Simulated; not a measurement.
Values are calculated unless marked as measured or tabulated.
Species: Np24+. Configuration: [Xe] 4f14 5d1. Code: a radial shooting solver on a logarithmic mesh with Libxc functionals. Model: scalar-relativistic Kohn-Sham, PBE, spin-unpolarised, spherical densities, point nucleus.

Unscreened Slater integrals over Kohn-Sham orbitals (hartree).

integral     value
F0(5d,5d)   1.2039
F2(5d,5d)  0.64144
F4(5d,5d)  0.44415
F0(5d,5p)   1.2548
F2(5d,5p)  0.66604
G1(5d,5p)  0.83769
G3(5d,5p)  0.53479
F0(5d,5s)   1.3008
G2(5d,5s)  0.60866
F0(5d,4f)   1.4996
F2(5d,4f)  0.45225
F4(5d,4f)  0.22961
G1(5d,4f)  0.13176
G3(5d,4f)  0.14114
G5(5d,4f)  0.11919
F0(5p,5p)   1.3159
F2(5p,5p)  0.71150
F0(5p,5s)   1.3723
G1(5p,5s)  0.91450
F0(5p,4f)   1.6072
F2(5p,4f)  0.52605
G2(5p,4f)  0.16259
G4(5p,4f)  0.15156
F0(5s,5s)   1.4410
F0(5s,4f)   1.7284
G3(5s,4f)  0.20321
F0(4f,4f)   2.6642
F2(4f,4f)   1.3829
F4(4f,4f)  0.89514
F6(4f,4f)  0.65250

Derived for the open shells (J is the average intra-shell exchange parameter used in DFT+U). 5d: Racah B = F2/49 - 5 F4/441 = 0.008055 hartree, C = 35 F4/441 = 0.03525 hartree, C/B = 4.38, F4/F2 = 0.692, J = (F2 + F4)/14 = 0.07754 hartree.

Run time: the calculation behind this took 0.15 s of wall time on one thread (processor not recorded).
